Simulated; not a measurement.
The same path of CH6BN + FH (11 atoms, charge 0, multiplicity 1) was run twice with different band settings. Lost on the way: F10–H11. Made: B1–F10, N2–H11.

Computed with RHF/def2-SVP.

Relaxed end points:

```xyz
11
Properties=species:S:1:pos:R:3
B -0.138 0.347 0.204
N -0.112 0.008 1.574
H -0.951 -0.166 2.093
H 0.671 0.228 2.157
H 0.899 0.712 -0.286
C -1.452 0.231 -0.665
H -2.324 -0.129 -0.114
H -1.698 1.210 -1.091
H -1.284 -0.437 -1.515
F 0.625 -2.725 0.891
H 0.404 -1.897 1.195
```

```xyz
11
Properties=species:S:1:pos:R:3
B -0.010 -0.566 0.000
N -0.004 -0.259 1.673
H -0.839 -0.630 2.101
H 0.053 0.725 1.877
H 1.046 -0.076 -0.373
C -1.348 0.097 -0.600
H -2.262 -0.325 -0.163
H -1.384 1.185 -0.469
H -1.397 -0.091 -1.676
F -0.005 -1.959 -0.013
H 0.791 -0.720 2.086
```

Common settings: movable images 7; climbing image yes; spring 5.0 eV/Å²; optimiser quadratic models (default); force threshold 0.03 eV/Å; iteration limit 60; end points relaxed.

| run | start path |
| --- | --- |
| 1 | through a guess of the saddle point |
| 2 | straight line |

Problem. What does each run give, and how far can it be trusted?

Solution. Run 1: converged after 15 iterations, highest image 1.062 eV above the first end. Neighbouring images differ by up to 1.4 eV, so the band resolves the path poorly. A vibrational analysis at the climbing image gives one clearly imaginary mode, 1517i cm⁻¹: a first-order saddle point.
Run 2: converged after 14 iterations, highest image 1.062 eV above the first end. The profile has 2 maxima (images 3, 6) with wells between them (image 5): this band takes more than one step, which may be the mechanism or a detour left from its start path. Neighbouring images differ by up to 1.5 eV, so the band resolves the path poorly. Another band between the same ends (7 images) ends at a top of the same energy, where a vibrational analysis finds 1 clearly imaginary mode.
The orbitals stay closed-shell, which can raise the energy where a bond breaks towards radicals; this wasn't checked here.

Time and hardware: 5 timed runs behind this needed 26 s to 2.3 min of wall time each (median 73 s), on one thread of Arm Neoverse V2. Launch command: `dft run input.yaml --threads 1 --pin off --max-ram 2048MiB --backend cpu --events-out ev --progress --plain --runs-dir out`. The hosts were shared, and the program was a development build.
